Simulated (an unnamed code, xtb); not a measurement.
## Relative energy of two isomers of CH5Cl2InO

We compare X, `C[OH+][InH-]([Cl])[Cl]`, a singlet, with Y, `[CH3][In-]([OH2+])([Cl])[Cl]`, a singlet. Both are isolated molecules in the gas phase, relaxed with PBE0-D4/def2-SVP; the shapes shown needn't be the lowest conformers.

X (Å):

```xyz
10

C    -1.2497   -0.5443    1.3312
Cl   -0.5057    1.3961   -1.5312
Cl   -3.6395   -0.8528   -2.1366
In   -1.2562   -0.8011   -1.9778
O    -1.7273   -1.3024    0.2245
H    -1.7383   -0.8847    2.2561
H    -0.1713   -0.7295    1.4130
H    -1.4121    0.5338    1.1819
H    -2.6956   -1.2359    0.1524
H    -0.2664   -2.0144   -2.6493
```

Y (Å):

| atom | x (Å) | y (Å) | z (Å) |
| --- | --- | --- | --- |
| C | -1.8006 | -0.4406 | 0.4680 |
| Cl | 0.7425 | -0.0863 | -2.5959 |
| Cl | 0.8557 | 2.5348 | 0.2763 |
| In | -0.0849 | 0.4572 | -0.4259 |
| O | 1.9317 | -0.4462 | 0.3298 |
| H | -2.5570 | 0.3305 | 0.6655 |
| H | -1.4939 | -0.9048 | 1.4155 |
| H | -2.2111 | -1.2038 | -0.2059 |
| H | 2.3313 | -0.6700 | -0.5278 |
| H | 2.3692 | 0.3781 | 0.6033 |

**Question.** Estimate E(Y) − E(X) at the level CCSD(T)/def2-SVP + ΔMP2/def2-TZVPP.

**Answer.** Calculated at CCSD(T)/def2-SVP + ΔMP2/def2-TZVPP: E(Y) − E(X) = −20.1 kcal/mol, so structure Y lies lower.

Level by level:

| level | geometry | E(Y) − E(X) (kcal/mol) | departure from the last row (kcal/mol) | job, with rough time for the two |
| --- | --- | --- | --- | --- |
| PBE0-D4/def2-SVP | PBE0-D4/def2-SVP | −16.1 | +4.0 | optimisation, 1.9 min |
| HF/def2-SVP | PBE0-D4/def2-SVP | −12.2 | +8.0 | part of the CCSD(T) run |
| MP2/def2-SVP | PBE0-D4/def2-SVP | −18.1 | +2.0 | part of the CCSD(T) run |
| CCSD(T)/def2-SVP | PBE0-D4/def2-SVP | −15.9 | +4.3 | single point |
| CCSD(T)/def2-SVP + ΔMP2/def2-TZVPP | PBE0-D4/def2-SVP | −20.1 |  | single point, 76 s |

As drawn, Y has 1 C–In, 1 O–H in place of 1 C–O, 1 In–H.

None of the levels shown reverses the order. The largest departure from CCSD(T)/def2-SVP + ΔMP2/def2-TZVPP is that of HF/def2-SVP, 8.0 kcal/mol. Levels run at GFN2-xTB geometries aren't shown. The last row adds to CCSD(T) the change of the MP2 difference between the two basis sets, here −4.3 kcal/mol, a large step that makes the value less sure.

With thermal terms from frequencies at re-optimised GFN2-xTB minima (ideal gas, soft modes damped towards free rotors, one conformer each, 298.15 K, 1 atm): the zero-point term adds +0.1 kcal/mol; ΔH is −19.4 and ΔG −20.8 kcal/mol.

The correlated steps freeze 16 core orbitals; the filled d shell of In is correlated, in a basis made for valence electrons. Atoms past krypton carry core potentials in the def2 sets and no spin–orbit term is included. Codes used: unnamed code, xtb 6.7.1; the last row on 2 threads of Intel(R) Xeon(R) Platinum 8259CL CPU @ 2.50GHz (Skylake/Cascade Lake) on a shared host.

Wall times with 10 atoms in the input: unnamed code (10 runs), 1.4 to 75 s each. They ran on 2 threads of Intel Xeon Platinum 8259CL (Skylake/Cascade Lake). The machines were shared, and the unnamed code was a development build.
